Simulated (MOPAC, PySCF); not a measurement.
H4B2Si, SMILES `B1B[SiH2]1`, neutral singlet in the gas phase. 

Cartesian coordinates (Å):
```xyz
7

B     -1.0066     0.8122    -0.1928
B     -1.1435    -0.6209     0.1204
Si     0.8189    -0.0737     0.0274
H     -0.8296     1.9450    -0.4430
H     -1.1877    -1.7656     0.3751
H      1.7855     1.0205    -0.2051
H      1.5622    -1.3186     0.3169
```
Charge 0, spin multiplicity 1.

All levels are single points at this geometry (B3LYP-D3(BJ)/def2-TZVP); Pople sets use spherical d functions. Orbital energies aren't observables, and empty levels follow the basis.

PM7 in MOPAC gives HOMO (eV) = -9.00.

Estimate the HOMO (eV) from each of these levels: B3LYP-D3(BJ)/def2-TZVP in PySCF; BP86/6-31G* in PySCF; PBE/6-31G* in PySCF; HF/STO-3G in PySCF; PM3 in MOPAC.


| level | HOMO (eV) |
|---|---|
| B3LYP-D3(BJ)/def2-TZVP in PySCF | -6.75 |
| BP86/6-31G* in PySCF | -6.07 |
| PBE/6-31G* in PySCF | -5.99 |
| HF/STO-3G in PySCF | -5.66 |
| PM3 in MOPAC | -9.53 |
